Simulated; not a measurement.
Results of a calculation; reference values are marked as such.
Mo, 42 electrons, occupied as [Kr] 4d5 5s1.

Code: a radial shooting solver on a logarithmic mesh with Libxc functionals. Model: non-relativistic Kohn-Sham, BLYP, spin-unpolarised, spherical densities, point nucleus; relativity is left out, which matters for an element this heavy.

Energy parts (eV):
total: -108232.583
kinetic: 108186.418
electron-nucleus: -257712.681
Hartree: 44605.678
exchange-correlation: -3311.998

Orbitals (lengths in bohr, moments of r in powers of bohr; r(max) is where P^2 peaks):
orbital	occ.	eigenvalue (eV)	r(max)
1s	2	-19328.81	0.02401
2s	2	-2683.680	0.1342
2p	6	-2472.171	0.1055
3s	2	-454.6432	0.3946
3p	6	-373.3566	0.3820
3d	10	-224.3223	0.3224
4s	2	-60.6391	1.013
4p	6	-37.5779	1.080
4d	5	-3.8698	1.371
5s	1	-3.7643	3.040

The highest occupied level is 5s at -3.764 eV. For comparison, the ionisation energy in NIST's Atomic Spectra Database is 7.092 eV (measured). In exact Kohn-Sham theory the highest level is minus the ionisation energy, but local and semilocal functionals leave it too shallow, through self-interaction and a potential that decays too fast; potentials with the right tail come closer. Summed over all electrons, <r^2> = 58.49 bohr^2, which gives a Langevin (diamagnetic) susceptibility term of -46.3 x 10^-6 cm^3/mol. The electron density at the nucleus is 5.169e+04 e/bohr^3. Virial ratio -V/T = 2.00043. The density falls to 0.001 e/bohr^3 at r = 4.73 bohr.

Beside tabulated values, note that spin-unpolarised runs miss the spin-polarisation part of the exchange energy of open shells.

The run behind this took 0.09 s on one thread (processor not recorded).
